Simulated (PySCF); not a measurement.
Nuclear quadrupole coupling in `C#CC/C=N\[SiH](C)C`

Compound: C6H11NSi.
Structure used (GFN2-xTB), in Å, numbered top down from 1:
```
atom  x, y, z in Å
C1     3.9148    0.9521    0.2140
C2     3.1048    0.1361   -0.1176
C3     2.0953   -0.8390   -0.4761
C4     1.0999   -0.9399    0.6511
N5    -0.1074   -0.6324    0.6226
Si6   -1.2147    0.0398   -0.5123
C7    -2.7346   -1.0899   -0.4080
C8    -1.5777    1.7761    0.1630
H9     4.6354    1.6660    0.4807
H10    2.5736   -1.8117   -0.6248
H11    1.5902   -0.5341   -1.3944
H12    1.5186   -1.3075    1.5909
H13   -0.8004    0.1576   -1.9282
H14   -2.5205   -2.0854   -0.7834
H15   -3.5547   -0.6862   -0.9928
H16   -3.0753   -1.1911    0.6174
H17   -1.8896    1.7341    1.2016
H18   -0.6984    2.4106    0.1089
H19   -2.3691    2.2542   -0.4050
```

Field gradients from the PBE0/pcSseg-1 density (PySCF, non-relativistic), principal values in atomic units, ordered |Vxx| ≤ |Vyy| ≤ |Vzz|:

```json
{"atom": "N5", "Vxx": "0.1399", "Vyy": "0.8498", "Vzz": "-0.9897"}
```

Task: Find the asymmetry η = (Vxx − Vyy)/Vzz and the couplings χ = eQV/h (234.96 MHz × Q in barn × V in au), with Q(14N) = 0.02044 b.

Result: 
| atom | environment | nucleus | η | χzz (MHz) | χxx (MHz) | χyy (MHz) |
| --- | --- | --- | --- | --- | --- | --- |
| N5 | C=N nitrogen | 14N | 0.72 | -4.753 | 0.672 | 4.081 |

The tensor is traceless: Vxx + Vyy + Vzz = 0.

Task: What is Vzz at N5 in SI units (1 au = 9.71736 × 10²¹ V/m²)?

Result: -0.9897 au = -9.617 × 10²¹ V/m².

Task: What couplings would deuterons (Q(2H) = 0.00286 b) have in place of the hydrogens, at this geometry?

Result: 
```json
{"atom": "H9", "bonded to": "C1", "bond length (Å)": "1.049", "Vzz (au)": "0.3971", "η": "0.00", "χzz (kHz)": "267"}
{"atom": "H10", "bonded to": "C3", "bond length (Å)": "1.094", "Vzz (au)": "0.2979", "η": "0.01", "χzz (kHz)": "200"}
{"atom": "H11", "bonded to": "C3", "bond length (Å)": "1.091", "Vzz (au)": "0.2984", "η": "0.02", "χzz (kHz)": "200"}
{"atom": "H12", "bonded to": "C4", "bond length (Å)": "1.092", "Vzz (au)": "0.2973", "η": "0.03", "χzz (kHz)": "200"}
{"atom": "H13", "bonded to": "Si6", "bond length (Å)": "1.480", "Vzz (au)": "0.1495", "η": "0.03", "χzz (kHz)": "100"}
{"atom": "H14", "bonded to": "C7", "bond length (Å)": "1.085", "Vzz (au)": "0.3281", "η": "0.01", "χzz (kHz)": "220"}
{"atom": "H15", "bonded to": "C7", "bond length (Å)": "1.085", "Vzz (au)": "0.3278", "η": "0.01", "χzz (kHz)": "220"}
{"atom": "H16", "bonded to": "C7", "bond length (Å)": "1.085", "Vzz (au)": "0.3267", "η": "0.02", "χzz (kHz)": "220"}
{"atom": "H17", "bonded to": "C8", "bond length (Å)": "1.085", "Vzz (au)": "0.3266", "η": "0.02", "χzz (kHz)": "219"}
{"atom": "H18", "bonded to": "C8", "bond length (Å)": "1.086", "Vzz (au)": "0.3263", "η": "0.01", "χzz (kHz)": "219"}
{"atom": "H19", "bonded to": "C8", "bond length (Å)": "1.085", "Vzz (au)": "0.3279", "η": "0.01", "χzz (kHz)": "220"}
```

The structure is a single GFN2-xTB conformer in the gas phase; no vibrational or solvent corrections. GFN2-xTB bond lengths can be off by several hundredths of an ångström, more for odd bonds, and the gradients follow them. With a basis this small, the couplings can be 20 % off.

Cost: the PBE0/pcSseg-1 NMR shielding run behind this (19 atoms in its input) took 46 s of wall time on one thread of Arm Neoverse V1, with a peak memory of 0.88 GiB. The host was shared, so the time is rough.
